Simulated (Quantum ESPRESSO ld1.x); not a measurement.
Cm+, configuration [Rn] 5f7 7s1.75 6d0.25 (fractional occupations, a model configuration).

Method: Dirac Kohn-Sham, PW91, spin-unpolarised, spherical densities, point nucleus; open shells are shared between the two j in proportion to 2j + 1; computed with ld1.x of Quantum ESPRESSO 7.5.

Energy parts (eV):
part                    energy
total                  -853584
kinetic                1075050
electron-nucleus      -2229685
Hartree                 315223
exchange-correlation    -14172

Orbitals (lengths in bohr, moments of r in powers of bohr; r(90%) holds 90 % of the orbital's charge):
1s1/2: occ. 2; eigenvalue (eV) -128658.947; r(90%) 0.0238
2s1/2: occ. 2; eigenvalue (eV) -24431.508; r(90%) 0.0839
2p1/2: occ. 2; eigenvalue (eV) -23581.304; r(90%) 0.0724
2p3/2: occ. 4; eigenvalue (eV) -18835.632; r(90%) 0.0868
3s1/2: occ. 2; eigenvalue (eV) -6258.847; r(90%) 0.204
3p1/2: occ. 2; eigenvalue (eV) -5874.146; r(90%) 0.196
3p3/2: occ. 4; eigenvalue (eV) -4768.281; r(90%) 0.223
3d3/2: occ. 4; eigenvalue (eV) -4173.085; r(90%) 0.199
3d5/2: occ. 6; eigenvalue (eV) -3954.594; r(90%) 0.206
4s1/2: occ. 2; eigenvalue (eV) -1642.227; r(90%) 0.427
4p1/2: occ. 2; eigenvalue (eV) -1467.081; r(90%) 0.429
4p3/2: occ. 4; eigenvalue (eV) -1172.551; r(90%) 0.482
4d3/2: occ. 4; eigenvalue (eV) -898.084; r(90%) 0.486
4d5/2: occ. 6; eigenvalue (eV) -844.799; r(90%) 0.502
4f5/2: occ. 6; eigenvalue (eV) -483.406; r(90%) 0.501
4f7/2: occ. 8; eigenvalue (eV) -469.020; r(90%) 0.509
5s1/2: occ. 2; eigenvalue (eV) -379.888; r(90%) 0.865
5p1/2: occ. 2; eigenvalue (eV) -309.789; r(90%) 0.903
5p3/2: occ. 4; eigenvalue (eV) -236.401; r(90%) 1.02
5d3/2: occ. 4; eigenvalue (eV) -134.416; r(90%) 1.15
5d5/2: occ. 6; eigenvalue (eV) -123.469; r(90%) 1.19
5f5/2: occ. 3; eigenvalue (eV) -14.864; r(90%) 1.93
5f7/2: occ. 4; eigenvalue (eV) -13.461; r(90%) 2.00
6s1/2: occ. 2; eigenvalue (eV) -63.244; r(90%) 1.91
6p1/2: occ. 2; eigenvalue (eV) -42.504; r(90%) 2.16
6p3/2: occ. 4; eigenvalue (eV) -30.529; r(90%) 2.53
6d3/2: occ. 0.1; eigenvalue (eV) -8.976; r(90%) 4.11
6d5/2: occ. 0.15; eigenvalue (eV) -8.239; r(90%) 4.36
6f5/2: occ. 0; eigenvalue (eV) -1.124; r(90%) 16.6
6f7/2: occ. 0; eigenvalue (eV) -1.119; r(90%) 16.7
7s1/2: occ. 1.75; eigenvalue (eV) -10.407; r(90%) 5.03
7p1/2: occ. 0; eigenvalue (eV) -6.707; r(90%) 6.27
7p3/2: occ. 0; eigenvalue (eV) -5.536; r(90%) 7.13
7d3/2: occ. 0; eigenvalue (eV) -2.199; r(90%) 11.3
7d5/2: occ. 0; eigenvalue (eV) -2.096; r(90%) 11.8

The highest occupied level is 6d5/2 at -8.239 eV. The density falls to 0.001 e/bohr^3 at r = 4.76 bohr. Summed over all electrons, <r^2> = 77.68 bohr^2, which gives a Langevin (diamagnetic) susceptibility term of -61.5 x 10^-6 cm^3/mol.

Run time: the run behind this took 2.7 s (wall time) on one thread (processor not recorded).
